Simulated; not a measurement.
One composition, many first guesses: GeF2(CH3)2. Multiplicity 1 throughout.

Level of theory: PBE0/def2-TZVP, restricted.

|  | start | first stationary point | final structure | point group | ΔE (kcal/mol) |
|---|---|---|---|---|---|
| A | square planar, trans C/F, C/F | minimum | same bonds, four-coordinate with largest angles of 121° and 108° | C2v | 0.0 |
| B | trigonal monopyramidal, C at the apex | first-order saddle (Cs; four-coordinate with largest angles of 121° and 108°; against the end: another conformation, C–Ge–C–H torsions 0/60/120/180° against 60/180°) | same bonds, four-coordinate with largest angles of 121° and 108° | C2v | 0.0 |
| C | square pyramidal with the centre at the apex | minimum | same bonds, four-coordinate with largest angles of 121° and 108° | C2v | 0.0 |
| D | seesaw, trans F/F | minimum | same bonds, four-coordinate with largest angles of 121° and 108° | C2v | 0.0 |
| E | tetrahedral | minimum | same bonds, four-coordinate with largest angles of 121° and 108° | C2v | 0.0 |
| F | square planar, trans C/F, C/F | minimum | same bonds, four-coordinate with largest angles of 121° and 108° | C2v | 0.0 |
| G | square pyramidal with the centre at the apex | minimum | same bonds, four-coordinate with largest angles of 121° and 108° | C2v | 0.0 |

A symmetric start tends to keep its symmetry and may stop on a saddle point; such points were followed down their imaginary modes. ΔE is the electronic energy of the final structure above the lowest one found. Bonds are judged by distance (1.2 times the sum of covalent radii, 1.32 for bridging hydrogen, 1.5 where pieces are held stiffly; atoms across a flat four-ring of two O, N, S or halogen bridges, and doubly bridged s-block atoms, are not joined). An optimiser finds the nearest stationary point, so a lower structure may exist.
